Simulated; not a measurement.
Species: Db7+. Configuration: [Rn] 5f12 (the NIST ground configuration).

Calculated with a radial shooting solver on a logarithmic mesh with Libxc functionals: scalar-relativistic Kohn-Sham, PBEsol, spin-polarised, spherical densities, finite nucleus; open shells are filled with parallel spins first (spin-orbit coupling, left out, can overturn this in heavy ions); Fermi nuclear charge, rms radius 5.96 fm (estimated from 0.836 A^(1/3) + 0.57 fm).

Energy parts (eV):
| part | energy |
|---|---|
| total | -1072879.40 |
| kinetic | 1350251.39 |
| electron-nucleus | -2787578.14 |
| Hartree | 380524.80 |
| exchange-correlation | -16077.45 |

Orbitals (lengths in bohr, moments of r in powers of bohr; <r^-3> diverges for s and p1/2; r(90%) holds 90 % of the orbital's charge):
orbital  occ.  eigenvalue (eV)  r(90%)      <r>  <r^-3>      <r^2>
1s down     1        -161678.6  0.0208  0.01106       -  0.0001757
1s up       1        -161678.6  0.0208  0.01106       -  0.0001757
2s up       1        -31990.23  0.0730  0.04636       -   0.002576
2s down     1        -31990.21  0.0730  0.04636       -   0.002576
2p up       3        -25100.33  0.0743  0.04521   85320   0.002516
2p down     3        -25100.31  0.0743  0.04521   85320   0.002516
3s up       1        -8483.171   0.177   0.1203       -    0.01661
3s down     1        -8482.763   0.177   0.1203       -    0.01661
3p up       3        -6624.631   0.192   0.1279   21830    0.01901
3p down     3        -6624.188   0.192   0.1279   21830    0.01901
3d up       5        -5334.683   0.181   0.1173    2102    0.01607
3d down     5        -5334.324   0.181   0.1173    2102    0.01607
4s up       1        -2398.692   0.368   0.2573       -    0.07470
4s down     1        -2398.417   0.368   0.2573       -    0.07471
4p up       3        -1795.159   0.409   0.2836    6147    0.09127
4p down     3        -1794.922   0.408   0.2836    6147    0.09126
4d up       5        -1303.645   0.431   0.2927   552.8    0.09843
4d down     5        -1303.378   0.431   0.2927   552.7    0.09841
4f up       7        -823.0592   0.428   0.2805   128.9    0.09100
4f down     7        -822.6566   0.428   0.2805   128.9    0.09097
5s up       1        -651.0535   0.724   0.5149       -     0.2963
5s down     1        -649.9119   0.724   0.5146       -     0.2960
5p up       3        -453.7544   0.833   0.5879    1668     0.3878
5p down     3        -452.3619   0.833   0.5876    1671     0.3875
5d up       5        -280.1744   0.968   0.6699   129.3     0.5085
5d down     5        -278.6643   0.968   0.6698   129.5     0.5084
6s up       1        -176.6141    1.51    1.074       -      1.281
6s down     1        -175.4993    1.51    1.076       -      1.287
6p up       3        -124.6553    1.83    1.299   328.5      1.876
6p down     3        -123.8919    1.84    1.303   324.9      1.888
5f up       7        -119.7012    1.29   0.8468   19.78     0.8371
5f down     5        -118.2651    1.30   0.8491   19.72     0.8425

The highest occupied level is 5f down at -118.27 eV. Summed over all electrons, <r^2> = 35.22 bohr^2, which gives a Langevin (diamagnetic) susceptibility term of -27.9 x 10^-6 cm^3/mol.

Timing: the calculation behind this took 0.31 s of wall time on one thread (processor not recorded).
